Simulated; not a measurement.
`N=C1OB1F` + HBr → `N=C1OB1Br` + H–F at 600 K and 1 bar (ligand exchange at a B–F bond).

Isolated molecules relaxed with PBE0-D4/def2-TZVP; ΔE leaves out vibrations. CCSD(T)/CBS is the MP2 limit (def2-TZVPP, def2-QZVPP) plus CCSD(T) − MP2 in def2-TZVPP, frozen cores. This one scheme is used for every species. For Br outer-core shells are correlated without core-valence functions, which leaves a few kJ/mol of doubt a bond. Scalar relativity is left out up to krypton. One conformer a species, not always the lowest.

```csv
species,CCSD(T)/CBS energy (Eh),H − E (kJ/mol),S (J/(mol·K))
`N=C1OB1F`,-293.13993,119.3,345.7
HBr,-2573.91920,33.5,219.1
`N=C1OB1Br`,-2766.64490,116.5,371.9
H–F,-100.39570,42.3,194.0
```

H − E and S are ideal-gas, rigid-rotor, harmonic terms from PBE0-D4/def2-TZVP, for one conformer and one mirror image of each species. 1 Eh = 2625.50 kJ/mol, R = 8.31446 J/(mol·K).

Q: By hand: ΔE, ΔH, ΔS and ΔG.

A: ΔE = (-2766.64490) + (-100.39570) − (-293.13993) − (-2573.91920) = 0.01853 Eh = 48.7 kJ/mol. Δ(H − E) = 116.5 + 42.3 − 119.3 − 33.5 = 6.0, so ΔH = 54.7 kJ/mol. ΔS = 371.9 + 194.0 − 345.7 − 219.1 = 1.1 J/(mol·K). ΔG = 54.7 − 600 × (1.1)/1000 = 54.0 kJ/mol.

Q: By hand: the equilibrium constant, and the temperature at which ΔG would vanish if ΔH and ΔS stayed fixed.

A: log₁₀ K = −ΔG/(RT ln 10) = -4.7. ΔG = 0 at ΔH/ΔS = 49727 K, far beyond where these terms or the molecules hold.

The number of gas molecules stays the same, so ΔS is small and ΔH decides. A doubt of 5 kJ/mol in ΔE shifts log₁₀ K by 0.4 here. Other conformers and mirror images would add mixing entropy, several J/(mol·K) or more a flexible species. These are equilibria of isolated gas molecules and say nothing of rates. Largest T1 diagnostic: 0.016 (customary marks: 0.02 for closed shells, 0.045 for open ones).

Wall-clock times of runs on species here (2 to 6 atoms): PBE0-D4/def2-TZVPP single point (4 runs), 0.15 to 3.9 s each; CCSD(T)/def2-QZVPP single point (2 runs), 0.75 to 6.5 s each; MP2/def2-QZVPP single point (2 runs), 13 to 21 s each; PBE0-D4/def2-TZVP relaxation (4 runs), 0.76 to 50 s each; CCSD(T)/def2-TZVPP single point (4 runs), 0.25 s to 2 min each; PBE0-D4/def2-TZVP vibrational analysis (4 runs), 1.2 s to 2.1 min each. They ran on 2 threads of AMD EPYC 7R13 or Arm Neoverse V1 (where recorded). Some hosts were shared with other jobs. The program was a development build.
